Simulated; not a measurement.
Two structures of CH$_{4}$F$_{2}$OSi, closed shell, reached by relaxing down either side of one saddle point (PBE0-D4/def2-TZVP). Energies are electronic, without zero-point energy. Computed with an electronic-structure code (basis: def2-TZVPP and def2-QZVPP); correlated methods freeze the cores. Extrapolation: Hartree–Fock as exp(−7.88 √X), correlation as X^−2.97. First:

```
9
angstrom
Si -1.1643 0.2874 0.5237
O -0.1581 0.0753 -0.7140
C 1.2141 -0.2561 -0.6394
H -0.8243 1.4368 1.3737
F -2.6040 0.4880 -0.0868
F -1.2011 -1.0020 1.4446
H 1.7699 0.4756 -0.0446
H 1.6141 -0.2559 -1.6532
H 1.3538 -1.2491 -0.2041
```

Second:

Si1  (-1.852, 0.174, 0.690)
O2  (0.082, 0.836, 0.279)
C3  (0.978, -0.032, -0.438)
H4  (0.497, 1.150, 1.089)
F5  (-2.008, -0.137, -0.900)
F6  (-1.241, -1.264, 1.162)
H7  (1.871, 0.526, -0.719)
H8  (0.441, -0.349, -1.328)
H9  (1.233, -0.904, 0.165)
(Å)

Q: Which bonds change from the first to the second?

A: CH₄F₂OSi ([CH3][O][SiH]([F])[F]) → CH₄O ([CH3][OH]) + SiF₂ (still joined by a long Si–O bond); bonds formed: O2–H4; bonds broken: Si1–H4; bonds weakened to dative contacts: Si1–O2.

Q: Give the saddle point's structure and its height above each. (Judge from chemistry; the value comes from the calculation.)

A: The calculation gives: 80.70 kcal/mol above the first and 30.12 kcal/mol above the second (CCSD(T) at an estimated basis limit (MP2 extrapolated from triple and quadruple zeta, plus CCSD(T) − MP2 in triple zeta)).
```tsv
atom	x (Å)	y (Å)	z (Å)
Si1	-1.4765	0.2280	0.7136
O2	0.0376	0.7017	-0.1137
C3	1.1642	-0.1164	-0.4615
H4	-0.1913	1.1953	1.0341
F5	-2.6023	0.2898	-0.4168
F6	-1.2585	-1.3479	0.9243
H7	2.0411	0.5241	-0.5439
H8	0.9584	-0.5824	-1.4252
H9	1.3273	-0.8923	0.2890
```

T1 diagnostic: at most 0.015. The restricted Hartree–Fock reference is unstable towards an unrestricted one at one or more of these structures.

Losses and insertions of silylenes and their heavier kin drive the gas-phase chemistry of silicon and germanium vapour deposition.

Labels in which every atom is bracketed show which atoms are joined, not bond orders.

For scale, one of the runs: CCSD(T)/def2-TZVPP, 222 basis functions, launched by `dft run in.yaml --threads 4 --pin off --events-out ev --progress --plain --max-ram 9574MiB`. Time: 110 s of wall clock on 4 CPU threads of an Arm Neoverse V2; the host was shared. Peak host memory: 3.7 GiB.
